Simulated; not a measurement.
Reactions of `N#[C][InH2]`.

Gas-phase electronic energies from the program, PBE0-D4/def2-TZVP geometries. CCSD(T)/CBS is the MP2 limit (def2-TZVPP, def2-QZVPP) plus CCSD(T) − MP2 in def2-TZVPP, frozen cores. This one scheme is used for every species, atoms too. DFT in def2-TZVPP. No spin–orbit coupling; open shells (•) take unrestricted orbitals. Spin–orbit coupling would lower the free atoms: a little for C; strongly for In. def2 core potentials past Kr. For As, I, In outer-core shells are correlated without core-valence functions, so the limit isn't a true one: a few kJ/mol of doubt a bond, and 10 to 20 or more in all where bonds break to atoms. Scalar relativity is left out up to krypton. Each species was taken in one conformer, which may not be the lowest.

```json
{"reaction": "`N#[C][InH2]` + HI → `[InH2][I]` + `C#N`", "r2SCAN-D4 (kJ/mol)": "-111", "MP2/CBS(def2) (kJ/mol)": "-120", "ωB97X-V (kJ/mol)": "-103", "B2PLYP (kJ/mol)": "-107"}
{"reaction": "`N#[C][InH2]` + `OCF` → `N#COCF` + `[InH3]`", "r2SCAN-D4 (kJ/mol)": "133", "MP2/CBS(def2) (kJ/mol)": "164", "ωB97X-V (kJ/mol)": "141", "B2PLYP (kJ/mol)": "146"}
{"reaction": "`N#[C][InH2]` + `[AsH3]` → `[AsH2][InH2]` + `C#N`", "r2SCAN-D4 (kJ/mol)": "-27", "MP2/CBS(def2) (kJ/mol)": "-32", "ωB97X-V (kJ/mol)": "-18", "B2PLYP (kJ/mol)": "-23"}
{"reaction": "`N#[C][InH2]` + `[SiH3]N[SiH3]` → `[SiH3][N]([SiH3])[InH2]` + `C#N`", "r2SCAN-D4 (kJ/mol)": "8", "MP2/CBS(def2) (kJ/mol)": "-5", "ωB97X-V (kJ/mol)": "15", "B2PLYP (kJ/mol)": "13"}
{"reaction": "`N#[C][InH2]` + `OCO` → `N#COCO` + `[InH3]`", "r2SCAN-D4 (kJ/mol)": "119", "MP2/CBS(def2) (kJ/mol)": "153", "ωB97X-V (kJ/mol)": "130", "B2PLYP (kJ/mol)": "135"}
{"reaction": "`N#[C][InH2]` → C• + 2 H• + In• + N•", "r2SCAN-D4 (kJ/mol)": "1599", "MP2/CBS(def2) (kJ/mol)": "1648", "ωB97X-V (kJ/mol)": "1632", "B2PLYP (kJ/mol)": "1598"}
{"reaction": "`N#[C][InH2]` + `CNC` → `C[N](C)[InH2]` + `C#N`", "r2SCAN-D4 (kJ/mol)": "27", "MP2/CBS(def2) (kJ/mol)": "18", "ωB97X-V (kJ/mol)": "37", "B2PLYP (kJ/mol)": "31"}
{"reaction": "`N#[C][InH2]` + `ClCCl` → `Cl[CH](Cl)[InH2]` + `C#N`", "r2SCAN-D4 (kJ/mol)": "65", "MP2/CBS(def2) (kJ/mol)": "60", "ωB97X-V (kJ/mol)": "73", "B2PLYP (kJ/mol)": "72"}
{"reaction": "`N#[C][InH2]` + `OBF` → `O[B](F)[InH2]` + `C#N`", "r2SCAN-D4 (kJ/mol)": "71", "MP2/CBS(def2) (kJ/mol)": "78", "ωB97X-V (kJ/mol)": "76", "B2PLYP (kJ/mol)": "78"}
```

Give the CCSD(T)/CBS values in the same order. (Estimate.)

The program gave: -112, 158, -27, -1, 148, 1616, 23, 63, 75 kJ/mol.

Largest T1 diagnostic: 0.017, for `C[N](C)[InH2]`.

Wall times of runs on species here (2 to 12 atoms): PBE0-D4/def2-TZVPP single point (19 runs), 0.3 to 4.6 s each on 2 to 4 threads; r2SCAN-D4/def2-TZVPP single point (19 runs), 0.6 to 8 s each on 2 to 4 threads; CCSD(T)/def2-TZVPP single point (19 runs), 0.6 s to 4.7 min each on 2 to 4 threads, plus one NVIDIA H100 GPU for 2 of the runs; PBE0-D4/def2-TZVP relaxation (19 runs), 1.3 to 75 s each on 2 to 4 threads; CCSD(T)/def2-QZVPP single point (9 runs), 2.6 s to 2.5 min each on 2 to 4 threads, plus one NVIDIA H100 GPU for 3 of the runs; PBE0-D4/def2-TZVP vibrational analysis (17 runs), 3.6 s to 3.5 min each on 2 to 4 threads. They ran on various AMD EPYC and Arm Neoverse processors (where recorded). Some hosts and some GPUs were shared, and the program was a development build.
